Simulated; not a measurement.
Two structures of CH9AlAsN, singlet, reached by relaxing down either side of one saddle point (PBE0-D4/def2-TZVP). Energies are electronic, without zero-point energy. Computed with an electronic-structure code (basis: def2-TZVPP and def2-QZVPP); correlated methods freeze the cores. Filled d shells of the heavier atoms are correlated. The def2 sets are not built for correlating such inner shells, so the correlated values are less sure here. Extrapolation: Hartree–Fock as exp(−7.88 √X), correlation as X^−2.97. First:

Al1  (-0.511, 0.284, 1.334)
N2  (0.513, -1.028, 0.678)
C3  (0.138, -2.047, -0.274)
H4  (-2.078, 0.160, 1.078)
H5  (0.118, 1.169, 2.498)
H6  (-0.316, 1.539, -2.079)
As7  (-0.075, 2.085, -0.692)
H8  (1.477, -1.109, 0.963)
H9  (-0.925, -1.955, -0.514)
H10  (0.288, -3.063, 0.114)
H11  (0.688, -1.977, -1.223)
H12  (1.359, 2.494, -0.932)
H13  (-0.678, 3.450, -0.950)
(Å)

Second:

```json
{"atom": "Al1", "x (Å)": "-0.1060", "y (Å)": "0.8255", "z (Å)": "1.0107"}
{"atom": "N2", "x (Å)": "0.7797", "y (Å)": "-0.8782", "z (Å)": "0.2986"}
{"atom": "C3", "x (Å)": "-0.0462", "y (Å)": "-1.6425", "z (Å)": "-0.6496"}
{"atom": "H4", "x (Å)": "-1.4386", "y (Å)": "0.1750", "z (Å)": "1.6146"}
{"atom": "H5", "x (Å)": "1.0482", "y (Å)": "1.3098", "z (Å)": "2.0099"}
{"atom": "H6", "x (Å)": "1.6599", "y (Å)": "-0.6156", "z (Å)": "-0.1364"}
{"atom": "As7", "x (Å)": "-0.2655", "y (Å)": "2.0987", "z (Å)": "-1.1041"}
{"atom": "H8", "x (Å)": "1.0185", "y (Å)": "-1.4541", "z (Å)": "1.1008"}
{"atom": "H9", "x (Å)": "-0.2496", "y (Å)": "-1.0160", "z (Å)": "-1.5180"}
{"atom": "H10", "x (Å)": "-0.9942", "y (Å)": "-1.8838", "z (Å)": "-0.1700"}
{"atom": "H11", "x (Å)": "0.4444", "y (Å)": "-2.5616", "z (Å)": "-0.9755"}
{"atom": "H12", "x (Å)": "-0.0690", "y (Å)": "3.4364", "z (Å)": "-0.4114"}
{"atom": "H13", "x (Å)": "-1.7814", "y (Å)": "2.2065", "z (Å)": "-1.0694"}
```

(1) Which bonds change from the first to the second?

(2) Give the saddle point's structure and its height above each. (To be estimated.)

T1 diagnostic: at most 0.012.

Results:

(1) CH₆AlN ([CH3][NH][AlH2]) + AsH₃ → AlAsH₄ ([AlH2][AsH2]) + CH₅N ([CH3][NH2]) (still joined by a long Al–N bond); bonds formed: N2–H6; dative contacts that become bonds: Al1–As7; bonds broken: H6–As7; bonds weakened to dative contacts: Al1–N2.

(2) By the calculation: 89.5 kJ/mol above the first and 166.5 kJ/mol above the second (CCSD(T) at an estimated basis limit (MP2 extrapolated from triple and quadruple zeta, plus CCSD(T) − MP2 in triple zeta)).
Al1  (-0.347, 0.422, 1.432)
N2  (0.621, -0.697, 0.256)
C3  (-0.035, -1.765, -0.486)
H4  (-1.875, 0.026, 1.605)
H5  (0.580, 1.062, 2.551)
H6  (0.638, 0.551, -0.694)
As7  (-0.147, 2.030, -0.610)
H8  (1.548, -0.975, 0.555)
H9  (-0.945, -1.376, -0.954)
H10  (-0.335, -2.610, 0.143)
H11  (0.605, -2.148, -1.287)
H12  (0.795, 3.189, -0.770)
H13  (-1.103, 2.292, -1.741)
(Å)

Labels in which every atom is bracketed show which atoms are joined, not bond orders.

For scale, one of the runs: CCSD(T)/def2-TZVPP, 278 basis functions, launched by `dft run in.yaml --threads 8 --pin off --events-out ev --progress --plain --max-ram 19148MiB`. Time: 2.3 min of wall clock on 8 CPU threads of a Oxide Virtual Turin-like; the host was shared. Peak host memory: 7.7 GiB.
